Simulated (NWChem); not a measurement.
|  | SMILES | formula | geometry optimised at |
|---|---|---|---|
| A | CC#CB(O)F | C3H4BFO | PBE0/def2-SVP |
| B | ClC(=C=CF)C | C4H4ClF | PBE-D3(BJ)/def2-SVP |
| C | OB[AsH2] | BAsH4O | B3LYP/6-31G* (spherical d) |
| D | C#C/C=C\Cl | C4H3Cl | PBE0/def2-SVP |

Rank by dipole moment, lowest first, as NWChem gives it at B3LYP/cc-pVDZ. Flexible species stand in one conformer each, which need not be the lowest.

A (0.79 D), D (1.08 D), C (1.38 D), B (1.95 D)
